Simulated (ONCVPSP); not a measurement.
**samarium: ONCV pseudisation with LDA (Perdew-Wang 92), scalar-relativistic reference atom.**

The input file (ONCVPSP 4.0.1):

```
# ATOM AND REFERENCE CONFIGURATION
# atsym  z   nc   nv     iexc    psfile
  Sm 62.00    9    4  -001012      upf
#
#   n    l    f
    1    0    2.00
    2    0    2.00
    2    1    6.00
    3    0    2.00
    3    1    6.00
    3    2   10.00
    4    0    2.00
    4    1    6.00
    4    2   10.00
    4    3    6.00
    5    0    2.00
    5    1    6.00
    6    0    2.00
#
# PSEUDOPOTENTIAL AND OPTIMIZATION
# lmax
    3
#
#   l,   rc,      ep,       ncon, nbas, qcut
    0    2.60    0.00    4    7    5.40
    1    2.75    0.00    3    7    5.90
    2    2.70    0.06    4    8    3.20
    3    1.60    0.00    3    8   12.10
#
# LOCAL POTENTIAL
# lloc, lpopt,  rc(5),   dvloc0
    4    5    1.05    3.00
#
# VANDERBILT-KLEINMAN-BYLANDER PROJECTORs
# l, nproj, debl
    0    2    3.10
    1    2    0.70
    2    2    0.50
    3    2    2.40
#
# MODEL CORE CHARGE
# icmod, fcfact, rcfact
    3    4.50    1.60
#
# LOG DERIVATIVE ANALYSIS
# epsh1, epsh2, depsh
   -3.00    5.00    0.02
#
# OUTPUT GRID
# rlmax, drl
    6.00    0.01
#
# TEST CONFIGURATIONS
# ncnf
    4
# nvcnf
#   n    l    f
    4
    4    3    6.00
    5    0    2.00
    5    1    6.00
    6    0    1.00
#
    4
    4    3    6.00
    5    0    2.00
    5    1    6.00
    6    0    0.00
#
    4
    4    3    5.00
    5    0    2.00
    5    1    6.00
    6    0    0.00
#
    4
    4    3    6.00
    5    0    2.00
    5    1    6.00
    6    0    1.50
#
```

Command:

```bash
oncvpsp.x < Sm.dat > Sm.out
```

Resulting log (shortened: citation, most of the input echo, consistency checks and plot data are left out):

```
ONCVPSP  (Optimized Norm-Conservinng Vanderbilt PSeudopotential)
scalar-relativistic version 4.0.1

#   n    l    f        energy (Ha)
    1    0    2.00    -1.7138017E+03
    2    0    2.00    -2.8009096E+02
    2    1    6.00    -2.4996195E+02
    3    0    2.00    -6.1346934E+01
    3    1    6.00    -5.1928393E+01
    3    2   10.00    -3.9148431E+01
    4    0    2.00    -1.2171386E+01
    4    1    6.00    -9.0742020E+00
    4    2   10.00    -4.7286925E+00
    4    3    6.00    -9.8043624E-02
    5    0    2.00    -1.5946865E+00
    5    1    6.00    -8.5713481E-01
    6    0    2.00    -1.3676423E-01

Reference configufation results
  iterations    41
  all-electron total energy (Ha)   -1.04199982D+04

Begin loop to  construct optimized pseudo wave functions
and semi-local pseudopoentials for all angular momenta

Calculating optimized projector #   1

 for l=   0

    Fraction of norm inside rc  0.981969
    Optimizing pswf for qcut=   5.41 a_B^-1,  ecut=  14.61 Ha
    Residual kinetic energy error=  8.21D-08 Ha

    Energy error per electron        Cutoff
         Ha          eV             Ha
         0.01000     0.27211        2.93
         0.00100     0.02721        7.77
         0.00010     0.00272        9.99
         0.00001     0.00027       11.55

Calculating optimized projector #   2

 for l=   0

    Fraction of norm inside rc  0.105192
    Optimizing pswf for qcut=   5.41 a_B^-1,  ecut=  14.61 Ha
    Residual kinetic energy error=  2.51D-07 Ha

    Energy error per electron        Cutoff
         Ha          eV             Ha
         0.01000     0.27211        2.27
         0.00100     0.02721        7.39
         0.00010     0.00272       10.19
         0.00001     0.00027       12.11

WARNING wellstate: negative energy specified for n= 6 l=  1
WARNING scattering state with energy  0.25000000
WARNING will be used for the first projector

   Wellstate for l =  1  n =  7
     eigenvalue =   0.2500
     asymptotic potential =   0.7500
     half-point radius = 10.2672

Calculating optimized projector #   1

 for l=   1

    Fraction of norm inside rc  0.948623
    Optimizing pswf for qcut=   5.90 a_B^-1,  ecut=  17.39 Ha
    Residual kinetic energy error=  6.25D-09 Ha

    Energy error per electron        Cutoff
         Ha          eV             Ha
         0.01000     0.27211        4.83
         0.00100     0.02721        6.36
         0.00010     0.00272        7.58
         0.00001     0.00027       10.02

Calculating optimized projector #   2

 for l=   1

    Fraction of norm inside rc  0.072206
    Optimizing pswf for qcut=   5.90 a_B^-1,  ecut=  17.39 Ha
    Residual kinetic energy error=  3.70D-09 Ha

    Energy error per electron        Cutoff
         Ha          eV             Ha
         0.01000     0.27211        3.60
         0.00100     0.02721        5.20
         0.00010     0.00272        6.75
         0.00001     0.00027       10.65

WARNING wellstate: moderately localized bound state found for n= 5 l=  2
WARNING scattering state with energy  0.05000000
WARNING will be used for the first projector

   Wellstate for l =  2  n =  6
     eigenvalue =   0.0500
     asymptotic potential =   0.5500
     half-point radius = 24.7505

   Wellstate for l =  2  n =  6
     eigenvalue =   0.5500
     asymptotic potential =   1.0500
     half-point radius =  5.0282

Calculating optimized projector #   1

 for l=   2

    Fraction of norm inside rc  0.075733
    Optimizing pswf for qcut=   3.20 a_B^-1,  ecut=   5.13 Ha
    Residual kinetic energy error=  7.85D-04 Ha

    Energy error per electron        Cutoff
         Ha          eV             Ha
         0.01000     0.27211        3.08
         0.00100     0.02721        5.00
         0.00010     0.00272       16.42
         0.00001     0.00027       30.84

Calculating optimized projector #   2

 for l=   2

    Fraction of norm inside rc  0.251286
    Optimizing pswf for qcut=   3.20 a_B^-1,  ecut=   5.13 Ha
    Residual kinetic energy error=  9.23D-03 Ha

    Energy error per electron        Cutoff
         Ha          eV             Ha
         0.01000     0.27211        5.00
         0.00100     0.02721        7.71
         0.00010     0.00272       21.05
         0.00001     0.00027       41.56

   Wellstate for l =  3  n =  6
     eigenvalue =   2.3020
     asymptotic potential =   2.8020
     half-point radius =  3.5270

Calculating optimized projector #   1

 for l=   3

    Fraction of norm inside rc  0.863411
    Optimizing pswf for qcut=  12.11 a_B^-1,  ecut=  73.31 Ha
    Residual kinetic energy error=  2.25D-05 Ha

    Energy error per electron        Cutoff
         Ha          eV             Ha
         0.01000     0.27211       48.21
         0.00100     0.02721       55.64
         0.00010     0.00272       62.59

Calculating optimized projector #   2

 for l=   3

    Fraction of norm inside rc  0.124903
    Optimizing pswf for qcut=  12.11 a_B^-1,  ecut=  73.31 Ha
    Residual kinetic energy error=  7.16D-07 Ha

    Energy error per electron        Cutoff
         Ha          eV             Ha
         0.01000     0.27211       48.05
         0.00100     0.02721       56.49
         0.00010     0.00272       63.04
         0.00001     0.00027       67.92

Construct Vanderbilt / Kleinmman-Bylander projectors

B matrix Hermiticity error, ll=   0
   1   2    1.0670E-04

  Orthonormal projector coefficients  1.1157E+01  1.0154E+00

B matrix Hermiticity error, ll=   1
   1   2   -6.0802E-05

  Orthonormal projector coefficients  7.5920E+00  5.6451E-01

B matrix Hermiticity error, ll=   2
   1   2   -1.2674E-05

  Orthonormal projector coefficients -4.7753E+00  4.5903E+00

B matrix Hermiticity error, ll=   3
   1   2   -3.6993E-04

  Orthonormal projector coefficients -1.0067E+01 -3.4160E+00

Model core correction analysis
  based on d2Exc/dn_idn_j

d2excae - all-electron derivatives

   -1.738434D-02   -1.250251D-02   -9.912732D-03   -1.679296D-03
   -1.250230D-02   -2.304356D-02   -2.044273D-02   -1.780635D-03
   -9.912539D-03   -2.044271D-02   -2.070620D-02   -3.283448D-03
   -1.678932D-03   -1.780560D-03   -3.282967D-03   -2.364634D-02

d2excps - pseudofunction derivatives with no core correction

   -4.042804D-02   -2.563745D-02   -1.708131D-02   -2.610902D-03
   -2.563795D-02   -2.582049D-02   -2.106135D-02   -2.092463D-03
   -1.708154D-02   -2.106132D-02   -2.170396D-02   -3.363957D-03
   -2.610616D-03   -2.092443D-03   -3.363477D-03   -2.367451D-02

rms 2nd derivative error    7.867193E-03

rmatch, rhocmatch    0.9278   13.1261

Teter function model core charge with specified parameters

d2excps - pseudofunction derivatives with core correction

   -2.246418D-02   -1.508623D-02   -1.111738D-02   -1.871151D-03
   -1.508624D-02   -1.638471D-02   -1.538539D-02   -1.512078D-03
   -1.111730D-02   -1.538526D-02   -1.722629D-02   -3.084491D-03
   -1.870791D-03   -1.511983D-03   -3.084002D-03   -2.362897D-02

rms 2nd derivative error    3.061472E-03

Pseudoatom total energy  -81.159608

Diagnostic tests using Vanderbilt-Kleinman-Bylander pseudopotentials
  1 or more projectors used as specified by nproj input data

   l    rcore       rmatch      e in        delta e   norm test  slope test

   0   2.6115324   2.6908242  -1.5946865   0.0000010   1.0001594   1.0001489
   0   2.6115324   2.6908242  -0.1367642   0.0000005   1.0000141   1.0000108

   1   2.7559875   2.8396653  -0.8571348  -0.0000005   1.0000787   1.0000774
   1   2.7559875   2.8396653   0.2500000   0.0000085   1.0001156   1.0001156

   2   2.7069691   2.7891586   0.0500000  -0.0000001   1.0000646   1.0000646
   2   2.7069691   2.7891586   0.5500000  -0.0000008   1.0001246   1.0001246

   3   1.6086404   1.6574823  -0.0980436  -0.0000043   1.0002002   1.0001871
   3   1.6086404   1.6574823   2.3019564   0.0000067   1.0002319   1.0002319

 Testing for bound ghosts
   n   l    E NL Schr. Eq   E Basis Diag.   E Cutoff

       0                       -2.934619     28.06  WARNING - GHOST(-)
   1   0       -1.594685       -1.594650     28.06
   2   0       -0.136764       -0.125064     28.06

   2   1       -0.857135       -0.857115     29.55

   3   2       -0.067364       -0.062866     47.10

   4   3       -0.098048       -0.096556    150.36

 Testing for highly-localized positive-energy ghosts
       l    <radius>/rc     E Basis Diag.   E Cutoff

       1        0.870017        2.344125     29.55  WARNING - GHOST(+)

       2        0.356173        3.634008     47.10  WARNING - GHOST(+)

Test configuration 0

   n   l     f        eae           eps        diff
   1   0  2.0000-1713.80170275
   2   0  2.0000 -280.09095921
   2   1  6.0000 -249.96194935
   3   0  2.0000  -61.34693434
   3   1  6.0000  -51.92839324
   3   2 10.0000  -39.14843123
   4   0  2.0000  -12.17138602
   4   1  6.0000   -9.07420204
   4   2 10.0000   -4.72869248
   4   3  6.0000   -0.09804362   -0.09804793   -4.31D-06
   5   0  2.0000   -1.59468649   -1.59468544    1.04D-06
   5   1  6.0000   -0.85713481   -0.85713532   -5.12D-07
   6   0  2.0000   -0.13676423   -0.13676373    5.00D-07

    Total energies and differences
      AE_ref= -1.04199982D+04  AE_tst= -1.04199982D+04  dif=  0.00D+00
      PS_ref= -8.11596085D+01  PS_tst= -8.11596085D+01  dif= -2.07D-11
      PSP excitation error=  2.07D-11

Test configuration 1

   n   l     f        eae           eps        diff
   1   0  2.0000-1714.02969378
   2   0  2.0000 -280.31787033
   2   1  6.0000 -250.18899629
   3   0  2.0000  -61.57247086
   3   1  6.0000  -52.15395898
   3   2 10.0000  -39.37412686
   4   0  2.0000  -12.39748236
   4   1  6.0000   -9.30049500
   4   2 10.0000   -4.95530319
   4   3  6.0000   -0.32495838   -0.32569440   -7.36D-04
   5   0  2.0000   -1.82399725   -1.82355536    4.42D-04
   5   1  6.0000   -1.08559064   -1.08526082    3.30D-04
   6   0  1.0000   -0.31886942   -0.31882439    4.50D-05

    Total energies and differences
      AE_ref= -1.04199982D+04  AE_tst= -1.04197720D+04  dif=  2.26D-01
      PS_ref= -8.11596085D+01  PS_tst= -8.09336834D+01  dif=  2.26D-01
      PSP excitation error=  2.43D-04

Test configuration 2

   n   l     f        eae           eps        diff
   1   0  2.0000-1714.29529892
   2   0  2.0000 -280.58167255
   2   1  6.0000 -250.45299677
   3   0  2.0000  -61.83413885
   3   1  6.0000  -52.41566922
   3   2 10.0000  -39.63603759
   4   0  2.0000  -12.65989930
   4   1  6.0000   -9.56318857
   4   2 10.0000   -5.21843285
   4   3  6.0000   -0.58805116   -0.59006811   -2.02D-03
   5   0  2.0000   -2.09018958   -2.08929208    8.98D-04
   5   1  6.0000   -1.34951500   -1.34875265    7.62D-04

    Total energies and differences
      AE_ref= -1.04199982D+04  AE_tst= -1.04193571D+04  dif=  6.41D-01
      PS_ref= -8.11596085D+01  PS_tst= -8.05187618D+01  dif=  6.41D-01
      PSP excitation error=  2.07D-04

Test configuration 3

psatom: WARNING lschvkbb convergence error n,l,iter=   4   3   3
ea(ii),et,emin,emax -9.804793E-02 -1.078527E-01 -1.078527E-01 -1.078527E-01
run_config: WARNING for fully non-local PS atom, stg. 1
 WARNING no output for configuration 4

Test configuration 4

   n   l     f        eae           eps        diff
   1   0  2.0000-1713.91021448
   2   0  2.0000 -280.19902613
   2   1  6.0000 -250.07007735
   3   0  2.0000  -61.45440158
   3   1  6.0000  -52.03587373
   3   2 10.0000  -39.25596890
   4   0  2.0000  -12.27911635
   4   1  6.0000   -9.18202253
   4   2 10.0000   -4.83666037
   4   3  6.0000   -0.20620798   -0.20651865   -3.11D-04
   5   0  2.0000   -1.70398804   -1.70376388    2.24D-04
   5   1  6.0000   -0.96615676   -0.96600208    1.55D-04
   6   0  1.5000   -0.22500988   -0.22498855    2.13D-05

    Total energies and differences
      AE_ref= -1.04199982D+04  AE_tst= -1.04199078D+04  dif=  9.04D-02
      PS_ref= -8.11596085D+01  PS_tst= -8.10694501D+01  dif=  9.02D-02
      PSP excitation error=  2.05D-04
```

Note: ghosts flagged at negative energy: s at -79.9 eV; GHOST(+) flagged for p at 63.8 eV, d at 98.9 eV. A true bound ghost makes a file unfit for plane-wave use.

The run took about 4.8 s on one core of a shared server CPU.
